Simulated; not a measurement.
Species: Ca7+. Configuration: [Ne] 3s1.75 3p1 3d0.25 (fractional occupations, a model configuration). Calculated with a radial shooting solver on a logarithmic mesh with Libxc functionals: non-relativistic Kohn-Sham, BLYP, spin-polarised, spherical densities, point nucleus; open shells are filled with parallel spins first.

Radial electron density D(r) = 4 pi r^2 rho(r):

| r (bohr) | D(r) (e/bohr) | spin D(r) |
|---|---|---|
| 0.006326 | 2.085 | 0.00333 |
| 0.007075 | 2.531 | 0.00404 |
| 0.007978 | 3.104 | 0.00496 |
| 0.008923 | 3.739 | 0.00597 |
| 0.01006 | 4.542 | 0.00726 |
| 0.01125 | 5.417 | 0.00867 |
| 0.01259 | 6.426 | 0.0103 |
| 0.01419 | 7.662 | 0.0123 |
| 0.01587 | 8.964 | 0.0144 |
| 0.0179 | 10.51 | 0.0170 |
| 0.02002 | 12.09 | 0.0196 |
| 0.02257 | 13.88 | 0.0227 |
| 0.02525 | 15.62 | 0.0259 |
| 0.02846 | 17.48 | 0.0294 |
| 0.03184 | 19.15 | 0.0330 |
| 0.0359 | 20.76 | 0.0371 |
| 0.04015 | 22.00 | 0.0412 |
| 0.04527 | 22.94 | 0.0463 |
| 0.05063 | 23.38 | 0.0520 |
| 0.05664 | 23.33 | 0.0592 |
| 0.06386 | 22.75 | 0.0696 |
| 0.07142 | 21.76 | 0.0829 |
| 0.08053 | 20.38 | 0.103 |
| 0.09007 | 18.98 | 0.128 |
| 0.1016 | 17.64 | 0.163 |
| 0.1136 | 16.80 | 0.204 |
| 0.1281 | 16.56 | 0.255 |
| 0.1433 | 17.08 | 0.308 |
| 0.1615 | 18.37 | 0.362 |
| 0.1807 | 20.05 | 0.402 |
| 0.2021 | 21.85 | 0.424 |
| 0.2278 | 23.39 | 0.415 |
| 0.2548 | 24.03 | 0.372 |
| 0.2873 | 23.49 | 0.292 |
| 0.3214 | 21.76 | 0.201 |
| 0.3624 | 18.77 | 0.114 |
| 0.4053 | 15.33 | 0.0795 |
| 0.457 | 11.55 | 0.133 |
| 0.5111 | 8.483 | 0.292 |
| 0.5763 | 6.080 | 0.579 |
| 0.6446 | 4.763 | 0.924 |
| 0.7268 | 4.160 | 1.31 |
| 0.8129 | 4.010 | 1.59 |
| 0.9093 | 3.904 | 1.73 |
| 1.025 | 3.570 | 1.68 |
| 1.147 | 2.988 | 1.45 |
| 1.293 | 2.184 | 1.09 |
| 1.446 | 1.437 | 0.735 |
| 1.63 | 0.7927 | 0.419 |
| 1.824 | 0.3937 | 0.216 |
| 2.056 | 0.1574 | 0.0903 |
| 2.3 | 0.05646 | 0.0341 |
| 2.593 | 0.01539 | 0.00990 |
| 2.9 | 0.003719 | 0.00256 |
| 3.27 | 0.0006438 | 0.000479 |

D(r) has 2 maxima, at r = 0.0531, 0.259 bohr, and minima at 0.125 bohr, inside which lie 2.16 electrons.

Time and hardware: the calculation behind this needed 0.09 s (wall time) on one thread (processor not recorded).
